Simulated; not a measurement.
Gas-phase electronic energies from the program, PBE0-D4/def2-TZVP geometries. CCSD(T)/CBS adds triple-zeta CCSD(T) − MP2 to the extrapolated MP2 energy (def2 sets, frozen cores). DFT in def2-TZVPP. def2 core potentials past Kr. For Cd outer-core shells are correlated without core-valence functions, which leaves a few kJ/mol of doubt a bond. Scalar relativity is left out up to krypton. Each species was taken in one conformer, which may not be the lowest.

`CC[CH2][Zn][CH3]` + `[NH2][Cd][OH]` → `C[O][Cd][NH2]` + `CC[CH2][ZnH]`  (substitution at a C–Zn bond)

Is it downhill or uphill in electronic energy at CCSD(T)/CBS, and by how much? (Best estimate.)

The program gave: Uphill: ΔE = +100.3 kJ/mol.

What do these levels give: PBE-D4, r2SCAN-D4, PBE0-D4, ωB97X-V, ωB97M-V, B2PLYP, PBE, PBE0, CCSD(T)/def2-TZVPP, HF/def2-QZVPP, MP2/def2-QZVPP, CCSD/CBS(def2)? (Best estimate.)

The calculation gave: PBE-D4 90.5, r2SCAN-D4 91.4, PBE0-D4 89.7, ωB97X-V 85.6, ωB97M-V 90.6, B2PLYP 91.7, PBE 91.7, PBE0 90.6, CCSD(T)/def2-TZVPP 92.0, HF/def2-QZVPP 70.0, MP2/def2-QZVPP 109.3, CCSD/CBS(def2) 98.1 kJ/mol.

Largest T1 diagnostic among the species: 0.016.

In def2-TZVPP, CCSD(T) changes the Hartree–Fock value by +23.2 kJ/mol (the triples alone add +2.1 kJ/mol) and MP2 by +35.3 kJ/mol.

Wall-clock times of runs on species here: CCSD(T)/def2-TZVPP single point (2 runs), 5 s to 3.3 min each. They ran on 2 to 4 threads of AMD EPYC 7R13 or Arm Neoverse V1, plus one NVIDIA H100 GPU for one of the runs. Shared hosts and GPUs; development build.
